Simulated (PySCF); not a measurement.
A series of related molecules.

All values: B3LYP/def2-SVPD (PySCF) at GFN2-xTB geometries, gas phase, one conformer each. Core orbitals are frozen in the response; Δα² is half the sum of the squared differences of the principal polarisabilities.

Question: Rank by dipole moment, highest first.
A. `[O:1]=[CH:2][CH2:3][CH2:4][SiH2:5][CH2:6][SiH3:7]` with O1–C2–C3–C4 21°, C2–C3–C4–Si5 -46°, C3–C4–Si5–C6 -41°, C4–Si5–C6–Si7 175°
B. `[O:1]=[CH:2][C@@H:3]1[CH2:4][SiH2:5][Si@H:6]1[SiH3:7]` with O1–C2–C3–C4 -164°, C2–C3–C4–Si5 -133°, C3–C4–Si5–Si6 14°, C4–Si5–Si6–Si7 -117°, C2–C3–Si6–Si5 138°
C. `[CH3:1][SiH2:2][SiH2:3][CH2:4][CH2:5][CH:6]=[O:7]` with C1–Si2–Si3–C4 -177°, Si2–Si3–C4–C5 -172°, Si3–C4–C5–C6 70°, C4–C5–C6–O7 0°
D. `[O:1]=[CH:2][CH2:3][CH2:4][CH2:5][SiH2:6][SiH3:7]` with O1–C2–C3–C4 -9°, C2–C3–C4–C5 -73°, C3–C4–C5–Si6 175°, C4–C5–Si6–Si7 -64°

Answer: A (3.72 D), B (3.22 D), D (2.96 D), C (2.42 D).

Question: Rank by polarisability anisotropy Δα, highest first.
A. `[CH3:1][SiH2:2][SiH2:3][CH2:4][CH2:5][CH:6]=[O:7]` with C1–Si2–Si3–C4 -177°, Si2–Si3–C4–C5 -172°, Si3–C4–C5–C6 70°, C4–C5–C6–O7 0°
B. `[O:1]=[CH:2][C@@H:3]1[CH2:4][SiH2:5][Si@H:6]1[SiH3:7]` with O1–C2–C3–C4 -164°, C2–C3–C4–Si5 -133°, C3–C4–Si5–Si6 14°, C4–Si5–Si6–Si7 -117°, C2–C3–Si6–Si5 138°
C. `[O:1]=[CH:2][CH2:3][CH2:4][SiH2:5][CH2:6][SiH3:7]` with O1–C2–C3–C4 21°, C2–C3–C4–Si5 -46°, C3–C4–Si5–C6 -41°, C4–Si5–C6–Si7 175°
D. `[O:1]=[CH:2][C@@H:3]1[CH2:4][SiH2:5][SiH2:6][SiH2:7]1` with O1–C2–C3–C4 31°, C2–C3–C4–Si5 -48°, C3–C4–Si5–Si6 -41°, C4–Si5–Si6–Si7 8°, Si5–Si6–Si7–C3 17°

Answer: B (6.89 Å³), A (5.82 Å³), C (4.42 Å³), D (3.49 Å³).

Question: Rank by HOMO–LUMO gap, highest first.
A. `O=CCC[SiH2][SiH3]`
B. `C([C@@H]1C[SiH2][SiH2][SiH2]1)=O`
C. `O=C[C@@H]1C[SiH2][Si@H]1[SiH3]`
D. `O=CCCC[SiH2][SiH3]`
E. `O=CCC[SiH2]C[SiH3]`

Answer: D (6.23 eV), E (6.04 eV), A (5.92 eV), B (5.77 eV), C (5.62 eV).

All values together:

```
                        SMILES    formula  μ (D)  HOMO (eV)  LUMO (eV)  α (Å³)  Δα (Å³)  electrons  α per electron (Å³)
O=C[C@@H]1C[SiH2][SiH2][SiH2]1  C3H10OSi3   2.52      -7.25      -1.48   17.82     3.49         78                0.228
             O=CCC[SiH2][SiH3]  C3H10OSi2   3.57      -7.43      -1.51   14.35     4.36         64                0.224
            C[SiH2][SiH2]CCC=O  C4H12OSi2   2.42      -7.33      -1.09   16.22     5.82         72                0.225
O=C[C@@H]1C[SiH2][Si@H]1[SiH3]  C3H10OSi3   3.22      -6.92      -1.30   18.91     6.89         78                0.242
            O=CCC[SiH2]C[SiH3]  C4H12OSi2   3.72      -7.50      -1.46   15.60     4.42         72                0.217
            O=CCCC[SiH2][SiH3]  C4H12OSi2   2.96      -7.37      -1.14   16.17     4.44         72                0.225
```

Conformers: `[O:1]=[CH:2][C@@H:3]1[CH2:4][SiH2:5][SiH2:6][SiH2:7]1` with O1–C2–C3–C4 31°, C2–C3–C4–Si5 -48°, C3–C4–Si5–Si6 -41°, C4–Si5–Si6–Si7 8°, Si5–Si6–Si7–C3 17°; `[O:1]=[CH:2][CH2:3][CH2:4][SiH2:5][SiH3:6]` with O1–C2–C3–C4 16°, C2–C3–C4–Si5 -48°, C3–C4–Si5–Si6 101°; `[CH3:1][SiH2:2][SiH2:3][CH2:4][CH2:5][CH:6]=[O:7]` with C1–Si2–Si3–C4 -177°, Si2–Si3–C4–C5 -172°, Si3–C4–C5–C6 70°, C4–C5–C6–O7 0°; `[O:1]=[CH:2][C@@H:3]1[CH2:4][SiH2:5][Si@H:6]1[SiH3:7]` with O1–C2–C3–C4 -164°, C2–C3–C4–Si5 -133°, C3–C4–Si5–Si6 14°, C4–Si5–Si6–Si7 -117°, C2–C3–Si6–Si5 138°; `[O:1]=[CH:2][CH2:3][CH2:4][SiH2:5][CH2:6][SiH3:7]` with O1–C2–C3–C4 21°, C2–C3–C4–Si5 -46°, C3–C4–Si5–C6 -41°, C4–Si5–C6–Si7 175°; `[O:1]=[CH:2][CH2:3][CH2:4][CH2:5][SiH2:6][SiH3:7]` with O1–C2–C3–C4 -9°, C2–C3–C4–C5 -73°, C3–C4–C5–Si6 175°, C4–C5–Si6–Si7 -64°.

Question: How closely does the mean polarisability follow the number of electrons in this set?

Answer: The correlation coefficient is 0.94; α per electron runs from 0.217 to 0.242 Å³.

Timing: 6 timed runs behind this (TDDFT B3LYP/def2-SVPD; inputs of 16 to 19 atoms) needed 76 s to 1.8 min of wall time each (median 97 s), on one thread of Arm Neoverse N1. The hosts were shared with other jobs.
